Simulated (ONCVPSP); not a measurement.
# How hard is this gadolinium ONCV potential?

ONCVPSP 4.0.1 input, shortened (lines: element, Z, core and valence counts, functional; n l f; lmax; l rc ep ncon nbas qcut; lloc lpopt rc5 dvloc0; l nproj debl; icmod fcfact rcfact), BLYP, scalar-relativistic:

```
  Gd 64.00    9    5  -106131      upf
    1    0    2.00
    2    0    2.00
    2    1    6.00
    3    0    2.00
    3    1    6.00
    3    2   10.00
    4    0    2.00
    4    1    6.00
    4    2   10.00
    4    3    7.00
    5    0    2.00
    5    1    6.00
    5    2    1.00
    6    0    2.00
    3
    0    2.00    0.00    4    9    6.80
    1    1.75    0.00    3    7    6.70
    2    2.50    0.00    4    7    3.70
    3    1.10    0.00    5    9   13.50
    4    4    1.05    0.00
    0    2    3.90
    1    1    1.60
    2    1    2.00
    3    3    2.00
    0    0.00    0.00
```

For each optimised wave give the share of its norm inside rc, the residual kinetic energy above qcut (Ha) and the cutoffs (Ha) for errors of 10, 1, 0.1 and 0.01 mHa per electron.

| wave | norm inside rc | residual KE | 10 mHa | 1 mHa | 0.1 mHa | 0.01 mHa |
| --- | --- | --- | --- | --- | --- | --- |
| 5s | 0.922 | 2.7e-07 | 11.6 | 15.2 | 18.0 | 20.0 |
| 6s | 0.049 | 1.9e-07 | 8.6 | 13.3 | 16.7 | 19.4 |
| 5p | 0.682 | 1.1e-05 | 11.1 | 16.1 | 19.4 | 24.1 |
| 5d | 0.487 | 2.1e-03 | 5.4 | 7.8 | 23.5 | 28.2 |
| 4f | 0.764 | 3.8e-03 | 84.8 | 177.6 | 275.9 | 303.9 |
| f projector 2 | 0.103 | 2.4e-03 | 82.2 | 98.0 | 203.7 | 307.9 |
| f projector 3 | 0.068 | 4.4e-03 | 85.6 | 101.5 | 209.9 | 402.3 |

The occupied waves need 178 Ha and 276 Ha for 1 and 0.1 mHa. Note: no bound ghost flagged; GHOST(+) flagged for s at 19.1 eV. 2 of 4 tests not solved or not reliable.

The ONCVPSP run behind this took 5.6 s of wall time on one thread (processor not recorded).
